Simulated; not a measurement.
A nudged elastic band was laid between two geometries of C$_{3}$H$_{11}$FSi$_{2}$ (17 atoms, charge 0, multiplicity 1).

All numbers below come from RKS CAM-B3LYP/STO-3G.

```json
{"movable images": "5", "climbing image": "yes", "spring": "5.0 eV/Å²", "optimiser": "quadratic models (default)", "start path": "through a guess of the saddle point", "force threshold": "0.05 eV/Å", "iteration limit": "53", "end points": "relaxed"}
```

Initial state:

```xyz
17
Properties=species:S:1:pos:R:3
C 1.622 -1.877 -0.106
C 1.275 -0.756 -1.116
C 0.591 0.487 -0.433
F 1.433 0.973 0.593
Si -1.182 0.124 0.195
Si -2.121 1.956 1.092
H 2.208 -2.666 -0.593
H 0.714 -2.330 0.311
H 2.212 -1.463 0.721
H 2.203 -0.417 -1.602
H 0.614 -1.144 -1.905
H 0.514 1.272 -1.221
H -1.143 -0.948 1.156
H -1.942 -0.338 -0.938
H -2.111 3.048 0.155
H -3.489 1.701 1.457
H -1.418 2.377 2.273
```

Final state:

```xyz
17
Properties=species:S:1:pos:R:3
C 1.193 -2.019 -0.876
C 1.667 -0.625 -0.397
C 0.542 0.469 -0.501
F 1.113 1.739 -0.249
Si -0.948 0.122 0.654
Si -2.122 1.998 1.036
H 2.021 -2.738 -0.836
H 0.829 -1.969 -1.910
H 0.380 -2.399 -0.244
H 2.021 -0.692 0.643
H 2.520 -0.301 -1.012
H 0.178 0.455 -1.554
H -0.456 -0.438 1.886
H -1.775 -0.876 0.025
H -2.594 2.571 -0.195
H -3.268 1.719 1.860
H -1.322 2.985 1.711
```

Task: What changes between the two ends?

Result: No bond is made or broken. The dihedral C1–C2–C3–Si5 goes from -70 to 65°.

Task: What energy profile does the band end with?

Result: It converged. The highest image is number 3 of 0 to 6, 0.147 eV above the first end and 0.152 eV above the last; the last end lies 0.005 eV below the first. A vibrational analysis at the climbing image gives one clearly imaginary mode, 104i cm⁻¹: a first-order saddle point. Limits of this set-up: minimal basis.

| image | path coordinate (Å) | energy (eV) | dihedral C1–C2–C3–Si5 (°) |
| --- | --- | --- | --- |
| 0 | 0.00 | 0.000 | -70 |
| 1 | 1.07 | 0.022 | -51 |
| 2 | 2.14 | 0.092 | -28 |
| 3 | 3.21 | 0.147 | -2 |
| 4 | 4.15 | 0.106 | 22 |
| 5 | 5.10 | 0.027 | 45 |
| 6 | 6.05 | -0.005 | 65 |

Task: What is the geometry of the highest image?

Result: 
```xyz
17
Properties=species:S:1:pos:R:3:forces:R:3
C 1.194 -2.035 -0.440 0.01 -0.02 -0.01
C 1.564 -0.610 -0.922 0.00 0.01 -0.01
C 0.600 0.570 -0.481 0.01 0.03 0.03
F 1.369 1.533 0.221 -0.01 -0.03 -0.02
Si -0.944 0.084 0.545 0.01 0.02 -0.01
Si -2.119 1.931 1.051 0.00 -0.01 0.00
H 1.952 -2.751 -0.783 -0.01 0.01 0.00
H 0.224 -2.350 -0.845 0.00 0.01 0.01
H 1.148 -2.086 0.654 0.00 0.00 0.01
H 2.563 -0.352 -0.535 0.00 -0.01 0.00
H 1.639 -0.619 -2.019 0.00 0.00 0.00
H 0.236 1.052 -1.417 0.00 -0.01 0.00
H -0.530 -0.597 1.744 -0.01 0.00 0.00
H -1.742 -0.831 -0.229 0.00 0.01 -0.01
H -2.505 2.635 -0.143 0.00 0.00 0.00
H -3.319 1.595 1.771 0.00 0.00 0.00
H -1.350 2.830 1.868 0.00 0.00 0.00
```

Task: What are the harmonic wavenumbers there?

Result: 104i, 50, 69, 110, 209, 246, 297, 387, 454, 502, 570, 633, 667, 759, 835, 894, 918, 991, 1069, 1132, 1142, 1147, 1149, 1176, 1192, 1262, 1397, 1418, 1468, 1511, 1597, 1678, 1706, 1708, 2698, 2702, 2739, 2748, 2751, 3284, 3360, 3381, 3489, 3524, 3536 cm⁻¹.

The band took 5 iterations and about 2.1 core-minutes.

The run took 2.1 min on 1 thread of Arm Neoverse V2, with other jobs on the host, peak memory 0.23 GiB.
